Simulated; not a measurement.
Reaction (formal exchange of groups at a B–C bond): `BC1O[AsH][SiH2]1` + `F[SiH](F)F` → `B[Si](F)(F)F` + `C1O[AsH][SiH2]1`

Calculated with an electronic-structure code (gas phase, PBE0-D4/def2-TZVP geometries, no zero-point term in ΔE). CCSD(T)/CBS is the MP2 limit (def2-TZVPP, def2-QZVPP) plus CCSD(T) − MP2 in def2-TZVPP, frozen cores. Functionals use def2-TZVPP. B3LYP here is the variant with VWN-RPA as its local correlation; programs differ in this. For As outer-core shells are correlated without core-valence functions, which leaves a few kJ/mol of doubt a bond. Scalar relativity is left out up to krypton.

`BC1O[AsH][SiH2]1`:

Cartesian coordinates in Å:
```
B 1.065 0.633 0.903
C -0.397 0.723 0.565
O -1.387 -0.135 1.115
As -1.813 -1.385 -0.148
Si -0.064 -0.147 -1.188
H 1.773 1.488 0.446
H 1.530 -0.312 1.468
H -0.818 1.700 0.303
H -0.780 -2.438 0.282
H -0.340 0.720 -2.360
H 1.231 -0.848 -1.387
```

`F[SiH](F)F`:

Z-matrix (Å, degrees):
```
Si
F 1 1.573
F 1 1.573 2 108.3
F 1 1.573 2 108.3 3 117.1
H 1 1.461 2 110.7 3 -121.4
```

`B[Si](F)(F)F`:

Z-matrix (Å, degrees):
```
Si
F 1 1.583
F 1 1.581 2 106.8
B 1 2.004 2 109.8 3 124.4
F 1 1.582 2 107.7 3 -113.9
H 4 1.193 1 119.2 2 69.2
H 4 1.192 1 122.0 2 -109.9
```

`C1O[AsH][SiH2]1`:

Cartesian coordinates in Å:
```
C -0.258 -0.035 0.999
O -1.053 -1.087 0.434
As -0.841 -0.990 -1.382
Si 0.969 0.226 -0.434
H -0.871 0.861 1.168
H 0.143 -0.358 1.964
H -1.612 0.330 -1.584
H 2.224 -0.563 -0.317
H 1.300 1.616 -0.848
```

| level | ΔE (kJ/mol) | difference from CCSD(T)/CBS |
| --- | --- | --- |
| r2SCAN-D4 | 60.0 | 8.1 |
| PBE0-D4 | 55.7 | 3.8 |
| B3LYP-D4 | 50.8 | -1.1 |
| ωB97X-V | 45.0 | -6.9 |
| B2PLYP | 50.3 | -1.6 |
| PBE | 56.6 | 4.7 |
| r2SCAN | 59.2 | 7.3 |
| PBE0 | 53.1 | 1.2 |
| B3LYP | 46.1 | -5.8 |
| HF/def2-TZVPP | 26.9 | -25.0 |
| SCS-MP2/def2-TZVPP | 51.4 | -0.5 |
| CCSD(T)/def2-TZVPP | 52.3 | 0.4 |
| HF/def2-QZVPP | 27.5 | -24.4 |
| HF/CBS(def2) | 27.6 | -24.3 |
| MP2/CBS(def2) | 59.9 | 8.0 |
| CCSD/CBS(def2) | 46.2 | -5.7 |
| CCSD(T)/CBS | 51.9 | 0 |

Largest T1 diagnostic among the species: 0.014.

The D4 term adds +4.7 kJ/mol with B3LYP and +2.6 kJ/mol with PBE0; it sums over pairs of atoms, weighted by their polarisabilities, and B3LYP, whose exchange is more repulsive, gets the larger term. In def2-TZVPP, CCSD(T) changes the Hartree–Fock value by +25.4 kJ/mol (the triples alone add +5.8 kJ/mol) and MP2 changes it by +33.4 kJ/mol.

CCSD(T)/CBS has its own doubt, a few kJ/mol and more with outer-core shells, so smaller differences from it don't rank the levels.

Wall-clock times of runs on species here (5 to 11 atoms): PBE0-D4/def2-TZVPP single point (4 runs), 1.4 to 2.8 s each on 2 to 4 threads; r2SCAN-D4/def2-TZVPP single point (4 runs), 3.1 to 4.2 s each on 2 to 4 threads; wB97X-V/def2-TZVPP single point (4 runs), 3.7 to 7.5 s each on 2 to 4 threads; MP2/def2-QZVPP single point (4 runs), 6.5 to 28 s each on 2 to 4 threads; PBE0-D4/def2-TZVP vibrational analysis (2 runs), 37 to 76 s each on 2 threads; CCSD(T)/def2-TZVPP single point (4 runs), 25 s to 2.1 min each on 2 to 4 threads. They ran on Arm Neoverse V1 or Intel Xeon Platinum 8581C (where recorded). Some hosts were shared with other jobs. The program was a development build.
